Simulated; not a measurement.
Reactions of `S=C1C[SiH2]1`.

Computed with an electronic-structure code on PBE0-D4/def2-TZVP structures; ΔE is electronic, products minus reactants. CCSD(T)/CBS adds triple-zeta CCSD(T) − MP2 to the extrapolated MP2 energy (def2 sets, frozen cores). This one scheme is used for every species, atoms too. DFT in def2-TZVPP. B3LYP here is the variant with VWN-RPA as its local correlation; programs differ in this. Open shells (•) are unrestricted, without spin–orbit coupling. Spin–orbit coupling would lower the free atoms: a little for C, S, Si. Each species was taken in one conformer, which may not be the lowest.

```json
{"reaction": "`S=C1C[SiH2]1` → `[SiH3]C#CS`", "CCSD(T)/CBS(def2) (kJ/mol)": "-47"}
{"reaction": "`S=C1C[SiH2]1` → 2 C• + 4 H• + S• + Si•", "CCSD(T)/CBS(def2) (kJ/mol)": "2810"}
{"reaction": "`S=C1C[SiH2]1` → `C1=CS[SiH2]1`", "CCSD(T)/CBS(def2) (kJ/mol)": "-177"}
{"reaction": "`S=C1C[SiH2]1` → `C#C[SiH2]S`", "CCSD(T)/CBS(def2) (kJ/mol)": "?"}
```

(1) Fill in the missing values. (An estimate is asked.)

Largest T1 diagnostic: 0.017, for `S=C1C[SiH2]1`.

## Answers

(1) Computed: `S=C1C[SiH2]1` → `C#C[SiH2]S`: -142.2 kJ/mol.

Wall times of runs on species here (8 atoms): PBE0-D4/def2-TZVPP single point (4 runs), 1.4 to 3.2 s each; PBE0-D4/def2-TZVP vibrational analysis (4 runs), 60 s to 2 min each. They ran on 2 to 4 threads of Arm Neoverse V1 or Arm Neoverse V2 (where recorded). Some hosts were shared, so the times are rough. The program was a development build.
